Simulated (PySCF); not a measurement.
Al(H)2(Cl)(HOMe) (CH6AlClO), SMILES CO.[AlH2][Cl] (of its parts, which are bonded in the computed structure), neutral, multiplicity 1.

Geometry optimised at PBE0-D3(BJ)/def2-SVP.

Computed with TDA-PBE/def2-SVPD (PySCF 2.14.0).

Vertical excitations. 

Computed lowest excited states:
```
state  energy (eV)  λ (nm)      f                          main pairs
-----  -----------  ------  -----  ----------------------------------
S1            4.90     253  0.001                     HOMO→LUMO 100 %
S2            5.82     213  0.039                    HOMO−1→LUMO 98 %
S3            5.97     208  0.004                    HOMO−2→LUMO 98 %
S4            6.07     204  0.001                    HOMO→LUMO+1 97 %
S5            6.29     197  0.010                    HOMO−3→LUMO 97 %
S6            6.55     189  0.026                    HOMO→LUMO+2 91 %
S7            6.81     182  0.006                    HOMO→LUMO+3 88 %
S8            6.93     179  0.026                  HOMO−1→LUMO+1 97 %
S9            7.05     176  0.034                    HOMO→LUMO+4 97 %
S10           7.15     173  0.021                  HOMO−2→LUMO+1 98 %
T1            4.80     258      0                      HOMO→LUMO 99 %
T2            5.66     219      0                   HOMO−1→LUMO 100 %
T3            5.86     212      0  HOMO→LUMO+1 53 %, HOMO−2→LUMO 42 %
T4            5.92     209      0  HOMO−2→LUMO 57 %, HOMO→LUMO+1 40 %
```
Triplets are in the Tamm–Dancoff approximation.
